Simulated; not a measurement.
Ra II, 87 electrons, occupied as [Rn] 7s1 (the NIST ground configuration).

Calculated with a radial shooting solver on a logarithmic mesh with Libxc functionals: non-relativistic Kohn-Sham, r2SCAN, spin-polarised, spherical densities, point nucleus; open shells are filled with parallel spins first (spin-orbit coupling, left out, can overturn this in heavy ions); meta-GGA in the generalised Kohn-Sham scheme; relativity is left out, which matters for an element this heavy.

Energy parts (hartree):
part                       energy
total                 -23098.6411
kinetic                23093.7667
electron-nucleus      -54814.0205
Hartree                 9027.3731
exchange-correlation    -405.7605

Orbitals (lengths in bohr, moments of r in powers of bohr; <r^-3> diverges for s and p1/2):
orbital  occ.  eigenvalue (hartree)      <r^2>       <r^4>  <r^-3>
1s up       1             -3368.541  0.0003949   3.928e-07       -
1s down     1             -3368.540  0.0003949   3.928e-07       -
2s up       1             -579.3095   0.006085  0.00006197       -
2s down     1             -579.3094   0.006085  0.00006197       -
2p up       3             -559.2696   0.004476  0.00003855   24470
2p down     3             -559.2695   0.004476  0.00003855   24470
3s up       1             -143.7112    0.03692    0.002023       -
3s down     1             -143.7111    0.03692    0.002023       -
3p up       3             -134.0389    0.03379    0.001766    5490
3p down     3             -134.0388    0.03379    0.001766    5490
3d up       5             -116.0038    0.02572    0.001143   990.4
3d down     5             -116.0037    0.02572    0.001143   990.4
4s up       1             -35.25369     0.1687     0.04053       -
4s down     1             -35.25342     0.1687     0.04053       -
4p up       3             -30.84280     0.1706     0.04233    1380
4p down     3             -30.84251     0.1706     0.04233    1380
4d up       5             -22.66682     0.1723     0.04578   226.1
4d down     5             -22.66651     0.1723     0.04578   226.1
4f up       7             -11.47037     0.1702     0.05253   55.80
4f down     7             -11.47005     0.1702     0.05252   55.80
5s up       1              -7.49889     0.7529      0.7973       -
5s down     1              -7.49823     0.7528      0.7970       -
5p up       3              -5.86527     0.8354       1.002   300.1
5p down     3              -5.86456     0.8352       1.002   300.1
5d up       5              -3.06695      1.103       1.870   39.42
5d down     5              -3.06579      1.102       1.867   39.44
6s up       1              -1.26866      3.971       22.79       -
6s down     1              -1.26653      3.985       22.89       -
6p up       3              -0.83962      5.150       40.01   44.42
6p down     3              -0.83735      5.090       38.26   44.47
7s up       1              -0.26723      25.33       904.0       -

The highest occupied level is 7s up at -7.272 eV. Virial ratio -V/T = 2.00021. The spin density at the nucleus is 8.151 e/bohr^3 (1s 0.033, 2s 0.014, 3s 0.010, 4s 0.001, 5s 0.025, 6s 0.324, 7s 7.745). Summed over all electrons, <r^2> = 87.59 bohr^2, which gives a Langevin (diamagnetic) susceptibility term of -69.4 x 10^-6 cm^3/mol. Spin moment in Bohr magnetons: 1.

Timing: the calculation behind this took 0.46 s (wall time) on one thread (processor not recorded).
